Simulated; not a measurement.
Reactions of H$_{5}$NSSi (`N[SiH2]S`).

Gas-phase electronic energies from the program, PBE0-D4/def2-TZVP geometries. CCSD(T)/CBS is the MP2 limit (def2-TZVPP, def2-QZVPP) plus CCSD(T) − MP2 in def2-TZVPP, frozen cores. This one scheme is used for every species. Open shells (•) are unrestricted, without spin–orbit coupling. def2 core potentials past Kr. For I, Se outer-core shells are correlated without core-valence functions, which leaves a few kJ/mol of doubt a bond. Scalar relativity is left out up to krypton. One conformer a species, not always the lowest.

Order these by ΔE at CCSD(T)/CBS, lowest first. (Estimate.)
A. `N[SiH2]S` + HI → `N[SiH2]I` + H₂S
B. `N[SiH2]S` + `C=N` → `C=N[SiH2]N` + H₂S
C. `N[SiH2]S` + H₂Se → `S[SiH2][SeH]` + NH₃
D. `N[SiH2]S` + silanol → `N[SiH2]O[SiH3]` + H₂S
E. `N[SiH2]S` + `[OH]`• → `N[SiH2][S]`• + H₂O
F. `N[SiH2]S` + `BC[SiH2]CF` → `BC[SiH2]S` + `N[SiH2]CF`
G. `N[SiH2]S` + `C=S` → `S=C[SiH2]S` + NH₃

E (-1.35 eV), D (-0.66 eV), A (-0.37 eV), C (-0.13 eV), F (+0.05 eV), B (+0.18 eV), G (+0.50 eV).

Largest T1 diagnostic: 0.017, for `N[SiH2][S]`•.

Wall times of runs on species here: PBE0-D4/def2-TZVP vibrational analysis (19 runs), 0.8 s to 3.4 min each. They ran on 2 to 4 threads of various AMD EPYC, Arm Neoverse and Intel Xeon processors (where recorded). Some shared hosts; development build.
